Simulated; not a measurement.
Results of a calculation; reference values are marked as such.
The indium ion In+, configuration [Kr] 4d10 5s1 5p1 (not the ground configuration). Code: a radial shooting solver on a logarithmic mesh with Libxc functionals. Model: Dirac Kohn-Sham, B86b exchange with PBE correlation, spin-unpolarised, spherical densities, point nucleus; open shells are shared between the two j in proportion to 2j + 1.

Normalised radial functions P(r) = r R(r) (large component), r in bohr:

| r | 4d3/2 | 5s1/2 |
|---|---|---|
| 0.002144 | 0.0000 | 0.0321 |
| 0.002476 | 0.0000 | 0.0360 |
| 0.002859 | 0.0000 | 0.0404 |
| 0.003302 | 0.0001 | 0.0451 |
| 0.003844 | 0.0001 | 0.0505 |
| 0.004439 | 0.0002 | 0.0559 |
| 0.005127 | 0.0002 | 0.0616 |
| 0.005969 | 0.0003 | 0.0677 |
| 0.006893 | 0.0005 | 0.0734 |
| 0.007961 | 0.0007 | 0.0789 |
| 0.009268 | 0.0011 | 0.0842 |
| 0.0107 | 0.0016 | 0.0882 |
| 0.01236 | 0.0023 | 0.0908 |
| 0.01428 | 0.0034 | 0.0914 |
| 0.01662 | 0.0050 | 0.0892 |
| 0.01919 | 0.0073 | 0.0838 |
| 0.02217 | 0.0106 | 0.0743 |
| 0.0258 | 0.0155 | 0.0592 |
| 0.0298 | 0.0222 | 0.0398 |
| 0.03442 | 0.0315 | 0.0151 |
| 0.04007 | 0.0450 | -0.0158 |
| 0.04627 | 0.0625 | -0.0485 |
| 0.05344 | 0.0858 | -0.0820 |
| 0.06172 | 0.1158 | -0.1131 |
| 0.07185 | 0.1562 | -0.1382 |
| 0.08297 | 0.2031 | -0.1495 |
| 0.09583 | 0.2580 | -0.1437 |
| 0.1116 | 0.3228 | -0.1148 |
| 0.1288 | 0.3866 | -0.0650 |
| 0.1488 | 0.4464 | 0.0031 |
| 0.1732 | 0.4956 | 0.0853 |
| 0.2 | 0.5177 | 0.1586 |
| 0.231 | 0.5041 | 0.2102 |
| 0.2668 | 0.4441 | 0.2237 |
| 0.3106 | 0.3233 | 0.1842 |
| 0.3587 | 0.1546 | 0.0952 |
| 0.4143 | -0.0579 | -0.0311 |
| 0.4823 | -0.3096 | -0.1762 |
| 0.557 | -0.5476 | -0.2897 |
| 0.6433 | -0.7566 | -0.3465 |
| 0.7488 | -0.9165 | -0.3202 |
| 0.8648 | -0.9920 | -0.2093 |
| 0.9988 | -0.9902 | -0.0317 |
| 1.153 | -0.9213 | 0.1810 |
| 1.343 | -0.7971 | 0.4026 |
| 1.551 | -0.6536 | 0.5749 |
| 1.791 | -0.5054 | 0.6869 |
| 2.085 | -0.3608 | 0.7283 |
| 2.408 | -0.2453 | 0.6975 |
| 2.781 | -0.1552 | 0.6117 |
| 3.237 | -0.0875 | 0.4840 |
| 3.739 | -0.0460 | 0.3524 |
| 4.318 | -0.0217 | 0.2321 |
| 4.987 | -0.0090 | 0.1370 |
| 5.805 | -0.0030 | 0.0687 |
| 6.705 | -0.0009 | 0.0309 |
| 7.743 | -0.0002 | 0.0119 |
| 9.014 | 0.0000 | 0.0035 |
| 10.41 | 0.0000 | 0.0009 |

4d3/2: eigenvalue -28.169 eV, 1 radial node at r = 0.399 bohr, <r> = 1.16 bohr, 90 % of the charge inside 1.83 bohr. 5s1/2: eigenvalue -15.940 eV, 4 radial nodes at r = 0.0372, 0.148, 0.401, 1.02 bohr, <r> = 2.45 bohr, 90 % of the charge inside 3.61 bohr.

Cost: the run behind this took 0.19 s of wall time on one thread (processor not recorded).
